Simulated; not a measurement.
Species: Rn VI. Configuration: [Hg] 6p1.

Method: Dirac Kohn-Sham, LDA (Slater exchange, Perdew-Wang correlation), spin-unpolarised, spherical densities, point nucleus; open shells are shared between the two j in proportion to 2j + 1; computed with a radial shooting solver on a logarithmic mesh with Libxc functionals.

Energy parts (eV):
| part | energy |
|---|---|
| total | -642279.71 |
| kinetic | 762247.29 |
| electron-nucleus | -1633380.05 |
| Hartree | 240012.10 |
| exchange-correlation | -11159.06 |

Orbitals (lengths in bohr, moments of r in powers of bohr; r(90%) holds 90 % of the orbital's charge):
| orbital | occ. | eigenvalue (eV) | r(90%) |
|---|---|---|---|
| 1s1/2 | 2 | -98438.61 | 0.0277 |
| 2s1/2 | 2 | -17955.97 | 0.0984 |
| 2p1/2 | 2 | -17278.91 | 0.0858 |
| 2p3/2 | 4 | -14530.00 | 0.0982 |
| 3s1/2 | 2 | -4445.813 | 0.240 |
| 3p1/2 | 2 | -4138.858 | 0.231 |
| 3p3/2 | 4 | -3517.203 | 0.255 |
| 3d3/2 | 4 | -3018.789 | 0.229 |
| 3d5/2 | 6 | -2888.592 | 0.236 |
| 4s1/2 | 2 | -1102.469 | 0.511 |
| 4p1/2 | 2 | -967.3694 | 0.517 |
| 4p3/2 | 4 | -810.8207 | 0.567 |
| 4d3/2 | 4 | -592.1892 | 0.584 |
| 4d5/2 | 6 | -563.0273 | 0.599 |
| 4f5/2 | 6 | -277.3016 | 0.635 |
| 4f7/2 | 8 | -270.2504 | 0.643 |
| 5s1/2 | 2 | -257.8114 | 1.09 |
| 5p1/2 | 2 | -208.6668 | 1.16 |
| 5p3/2 | 4 | -175.5260 | 1.28 |
| 5d3/2 | 4 | -104.8829 | 1.53 |
| 5d5/2 | 6 | -100.3184 | 1.58 |
| 6s1/2 | 2 | -73.7613 | 2.41 |
| 6p1/2 | 0.333333 | -60.0546 | 2.68 |
| 6p3/2 | 0.666667 | -54.1932 | 2.92 |

The highest occupied level is 6p3/2 at -54.193 eV. The density falls to 0.001 e/bohr^3 at r = 3.30 bohr.

Time and hardware: the run behind this took 0.18 s (wall time) on one thread (processor not recorded).
